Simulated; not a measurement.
Problem. These are the eigenvalues of the occupied orbitals of an atom or ion with whole-number occupations (Ry). Calculated with a radial shooting solver on a logarithmic mesh with Libxc functionals: scalar-relativistic Kohn-Sham, exchange-only B88, spin-polarised, spherical densities, point nucleus.

orbital  eigenvalue
1s up     -9730.335
1s down   -9730.334
2s up     -1857.361
2s down   -1857.360
2p up     -1510.134
2p down   -1510.132
3s up     -477.0461
3s down   -477.0018
3p up     -381.9679
3p down   -381.9210
3d up     -306.7259
3d down   -306.6891
4s up     -125.4695
4s down   -125.4402
4p up     -94.51609
4p down   -94.49150
4d up     -65.89143
4d down   -65.86392
4f up     -36.39839
4f down   -36.35487
5s up     -28.79274
5s down   -28.64677
5p up     -19.00505
5p down   -18.81480
5d up      -9.39685
5d down    -9.16872
6s up      -4.49049
6s down    -4.26916
6p up      -2.21392
6p down    -2.04267
5f up      -0.74735
7s up      -0.68257
5f down    -0.51907

Which element is it, and in what charge state? The configuration may be excited. Open shells, if any, are filled with parallel spins first.

Solution. Z = 97, berkelium, charge +1: Bk+ in [Rn] 5f9 7s1. The list shows which subshells hold electrons but not how many an open one holds; the 1s level, -4865.2 hartree, gives Z - s = 98.6 by -(Z - s)^2/2, which with screening and relativity narrows Z to a few neighbours, and the depths of the outer levels then fix element, charge and occupations together.

Run time: the run behind this took 0.46 s of wall time on one thread (processor not recorded).
